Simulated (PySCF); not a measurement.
CH3Li, charge +1, doublet, at a GFN2-xTB geometry (such geometries of metal compounds can be far from the true shape) (a state made from the parent by changing its charge; the spin is typed, not shown lowest).

PySCF was given this input:
```python
from pyscf import gto, scf, dft

mol = gto.M(
    atom='''
Li   -1.19438020   -0.71097745   -1.04751341
C     0.34992791    0.20830122    0.30689908
H     0.76466404   -0.67114483    0.78102667
H    -0.26665636    0.84273862    0.92942732
H     0.98556544    0.71153123   -0.40930822
''',
    basis='aug-cc-pvdz',
    charge=1,
    spin=1,
    verbose=4,
)

mf = dft.UKS(mol)
mf.xc = 'pbe'
mf.grids.atom_grid = (99, 590)
mf.grids.prune = None
mf.kernel()
```

Task: What Mulliken (on the basis functions themselves) charges in atom order does PBE/aug-cc-pVDZ (PySCF) give?

Result: Li1 0.80, C2 0.58, H3 -0.13, H4 -0.13, H5 -0.13. Mulliken charges are unreliable with diffuse functions such as these, so the positive carbon and negative hydrogens don't show the real polarity of the C-H bonds.

Task: Estimate the <S^2> that PBE/aug-cc-pVDZ returns for this input.

Result: 0.753

These values belong to the state on which the SCF converged, which isn't shown to be the lowest.
